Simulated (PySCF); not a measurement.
Job file and geometry (Å, from GFN2-xTB) of a spin–spin coupling run on `InChI=1S/C6H6FN/c7-5-6-3-1-2-4-8-6/h1-4H,5H2`, B3LYP/pcJ-1 indirect spin-spin coupling, non-relativistic, gas phase in PySCF 2.14.0, density-fitted response routines; density fitting, a coarse starting grid and PySCF grid level 2 are the driver's defaults:

```
{"job": {"kind": "j", "xc": "B3LYP", "basis": "pcJ-1"}, "charge": 0, "multiplicity": 1}
F      2.788770     0.974627     0.127130
C      2.186617    -0.231377    -0.119291
C      0.687584    -0.138909    -0.052641
C      0.030124     1.056275     0.210825
C     -1.354593     1.049148     0.252864
C     -2.025983    -0.143164     0.035949
C     -1.272467    -1.279239    -0.220023
N      0.047006    -1.281934    -0.265152
H      2.504371    -0.558507    -1.115395
H      2.558635    -0.941104     0.627369
H      0.592890     1.960946     0.377976
H     -1.898459     1.960844     0.453074
H     -3.103258    -0.190491     0.064333
H     -1.741916    -2.237586    -0.399185
```

Problem. Write the output of this run.

Solution. 
```
coarse grid: 12384 points
cycle   1  E = -386.7227662725  dE =  1.265e+00  |g| = 5.634e-01  |ddm| = 3.487e+00
cycle   2  E = -386.6769013048  dE =  4.586e-02  |g| = 7.937e-01  |ddm| = 1.160e+00
cycle   3  E = -386.7800276838  dE = -1.031e-01  |g| = 8.545e-02  |ddm| = 6.654e-01
cycle   4  E = -386.7811232908  dE = -1.096e-03  |g| = 4.470e-02  |ddm| = 1.039e-01
cycle   5  E = -386.7815731751  dE = -4.499e-04  |g| = 1.511e-02  |ddm| = 4.954e-02
cycle   6  E = -386.7816258183  dE = -5.264e-05  |g| = 5.057e-03  |ddm| = 1.589e-02
cycle   7  E = -386.7816322514  dE = -6.433e-06  |g| = 6.743e-04  |ddm| = 4.634e-03
final grid: 122080 points
cycle   8  E = -386.8474426629  dE = -1.488e-04  |g| = 6.860e-03  |ddm| = 2.687e-02
cycle   9  E = -386.8474376805  dE =  4.982e-06  |g| = 8.835e-03  |ddm| = 1.265e-02
cycle  10  E = -386.8474520286  dE = -1.435e-05  |g| = 1.127e-03  |ddm| = 7.267e-03
cycle  11  E = -386.8474521696  dE = -1.410e-07  |g| = 5.908e-04  |ddm| = 1.370e-03
cycle  12  E = -386.8474522318  dE = -6.219e-08  |g| = 1.998e-04  |ddm| = 5.605e-04
cycle  13  E = -386.8474522419  dE = -1.015e-08  |g| = 2.510e-05  |ddm| = 1.966e-04
cycle  14  E = -386.8474522421  dE = -1.162e-10  |g| = 1.108e-05  |ddm| = 2.541e-05
converged SCF energy = -386.8474522421

Indirect spin-spin couplings (Hz)
  i      j    bonds     total        FC       PSO       DSO        SD
  0 F    1 C    1   -223.285  -273.498    27.246     0.726    22.242
  0 F    2 C    2     19.706    21.460    -2.789     0.087     0.948
  0 F    3 C    3      8.983    10.569    -1.682     0.146    -0.050
  0 F    4 C    4      2.706     2.667     0.113    -0.181     0.108
  0 F    6 C    4      4.587     3.001     1.271    -0.284     0.600
  0 F    7 N    3     -7.047    -7.600     0.578     0.124    -0.148
  0 F    8 H    2     53.827    48.393    10.127    -1.192    -3.500
  0 F    9 H    2     53.774    48.354    10.118    -1.191    -3.507
  0 F   10 H    4      4.410     5.316    -2.291     1.429    -0.045
  0 F   13 H    5      0.448     0.162     1.313    -1.142     0.115
  1 C    2 C    1     60.703    61.947    -1.565     0.321         -
  1 C    3 C    2      4.416     4.639    -0.239     0.016         -
  1 C    4 C    3      2.290     2.291     0.061    -0.062         -
  1 C    5 C    4     -0.887    -0.878     0.050    -0.059         -
  1 C    6 C    3      8.045     7.961     0.154    -0.070         -
  1 C    7 N    2    -16.838   -17.070     0.282    -0.020    -0.029
  1 C    8 H    1    157.093   156.469    -0.450     1.075         -
  1 C    9 H    1    157.424   156.805    -0.456     1.075         -
  1 C   10 H    3      1.777     1.814    -0.050     0.013         -
  1 C   11 H    4      0.778     0.791     0.288    -0.301         -
  1 C   12 H    5      0.934     0.946     0.293    -0.306         -
  1 C   13 H    4     -0.565    -0.580     0.288    -0.274         -
  2 C    3 C    1     63.255    70.252    -7.312     0.315         -
  2 C    4 C    2     -0.766    -0.995     0.207     0.022         -
  2 C    5 C    3     11.721    11.040     0.663     0.017         -
  2 C    6 C    2     -3.987    -3.772    -0.197    -0.017         -
  2 C    7 N    1     -2.288    -7.518     6.014    -0.116    -0.668
  2 C    8 H    2     -4.225    -4.182    -0.127     0.083         -
  2 C    9 H    2     -4.206    -4.157    -0.130     0.082         -
  2 C   10 H    2      1.605     2.913    -1.186    -0.122         -
  2 C   11 H    3      6.861     6.930     0.365    -0.433         -
  2 C   12 H    4     -1.143    -1.189     0.459    -0.413         -
  2 C   13 H    3     11.277    11.496     0.338    -0.557         -
  3 C    4 C    1     60.559    67.575    -7.260     0.243         -
  3 C    5 C    2     -2.090    -2.206     0.122    -0.006         -
  3 C    6 C    3     11.703    11.048     0.651     0.004         -
  3 C    7 N    2      1.928     1.839    -0.326     0.011     0.404
  3 C    8 H    3      2.259     2.274     0.265    -0.280         -
  3 C    9 H    3      2.307     2.321     0.274    -0.289         -
  3 C   10 H    1    171.284   170.315    -0.054     1.024         -
  3 C   11 H    2      1.693     2.950    -0.948    -0.308         -
  3 C   12 H    3      6.727     6.842     0.385    -0.500         -
  3 C   13 H    4     -1.727    -1.715     0.452    -0.463         -
  4 C    5 C    1     59.837    66.920    -7.313     0.230         -
  4 C    6 C    2     -1.324    -1.536     0.216    -0.004         -
  4 C    7 N    3     -3.692    -2.071    -0.342     0.009    -1.287
  4 C    8 H    4     -1.320    -1.263     0.228    -0.285         -
  4 C    9 H    4     -1.262    -1.204     0.230    -0.288         -
  4 C   10 H    2      1.121     2.368    -0.937    -0.310         -
  4 C   11 H    1    166.883   166.043    -0.021     0.861         -
  4 C   12 H    2      1.147     2.442    -0.933    -0.362         -
  4 C   13 H    3      6.757     6.876     0.403    -0.522         -
  5 C    6 C    1     60.376    67.323    -7.198     0.251         -
  5 C    7 N    2      2.537     2.255    -0.186     0.017     0.451
  5 C    8 H    5      1.493     1.561     0.179    -0.247         -
  5 C    9 H    5      1.460     1.529     0.179    -0.248         -
  5 C   10 H    3      6.708     6.819     0.381    -0.491         -
  5 C   11 H    2      1.252     2.502    -0.897    -0.353         -
  5 C   12 H    1    168.526   167.476     0.177     0.873         -
  5 C   13 H    2      9.802    10.859    -0.706    -0.351         -
  6 C    7 N    1     -2.162    -7.520     6.084    -0.095    -0.631
  6 C    8 H    4     -1.741    -1.715     0.231    -0.258         -
  6 C    9 H    4     -1.699    -1.673     0.231    -0.256         -
  6 C   10 H    4     -0.737    -0.805     0.518    -0.449         -
  6 C   11 H    3      7.089     7.181     0.409    -0.501         -
  6 C   12 H    2      4.081     5.361    -0.974    -0.306         -
  6 C   13 H    1    182.611   181.877    -0.240     0.974         -
  7 N    8 H    3     -0.672    -0.834     0.213    -0.044    -0.007
  7 N    9 H    3     -0.733    -0.896     0.218    -0.049    -0.007
  7 N   10 H    3     -0.924    -0.970    -0.185     0.215     0.016
  7 N   12 H    3     -1.460    -1.564    -0.135     0.222     0.017
  7 N   13 H    2    -11.835   -12.968     1.078     0.110    -0.056
  8 H    9 H    2    -16.393   -16.459     2.104    -2.038         -
  8 H   10 H    4     -1.351    -1.236     1.115    -1.231         -
  8 H   11 H    5      0.501     0.589     1.143    -1.232         -
  8 H   12 H    6     -1.153    -1.066     1.038    -1.125         -
  8 H   13 H    5      0.411     0.467     0.808    -0.863         -
  9 H   10 H    4     -1.320    -1.204     1.157    -1.274         -
  9 H   11 H    5      0.502     0.591     1.154    -1.243         -
  9 H   12 H    6     -1.130    -1.043     1.038    -1.125         -
  9 H   13 H    5      0.400     0.454     0.798    -0.852         -
 10 H   11 H    3      8.932     9.147     0.123    -0.338         -
 10 H   12 H    4      0.802     0.919     1.730    -1.847         -
 10 H   13 H    5      0.962     1.084     1.804    -1.926         -
 11 H   12 H    3      8.417     8.672     0.273    -0.528         -
 11 H   13 H    4      1.557     1.678     1.812    -1.933         -
 12 H   13 H    3      5.490     5.697     0.301    -0.509         -
```

Size and cost of the density-fitted run: 276 basis functions, 110 s wall time on 1 thread of an x86-64 server CPU, shared host.
